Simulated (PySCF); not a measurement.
GaH₃Se, SMILES [SeH][GaH2]. Atoms are numbered in the order given.

```xyz
5

Ga     0.0022    -1.1760     0.0000
H     -1.3971    -1.8657     0.0000
H      1.3898    -1.8888     0.0000
Se    -0.0436     1.1454     0.0000
H      1.4197     1.2659     0.0000
```
Charge 0, spin multiplicity 1.

Coordinates come from a PBE0-D3(BJ)/def2-TZVP optimisation.

Calculation: CAM-B3LYP/def2-TZVPD run with PySCF.

Mulliken values depend strongly on the basis, most of all with diffuse functions as here. ESP charges are fitted to the potential on shells at 1.4 to 2.0 van der Waals radii. Atomic charges (e):

```tsv
atom	IAO	Mulliken	meta-Löwdin	ESP fit
Ga1	0.41	0.45	0.25	0.45
H2	-0.13	-0.13	-0.06	-0.12
H3	-0.13	-0.14	-0.06	-0.15
Se4	-0.21	-0.30	-0.19	-0.29
H5	0.06	0.13	0.07	0.11
```
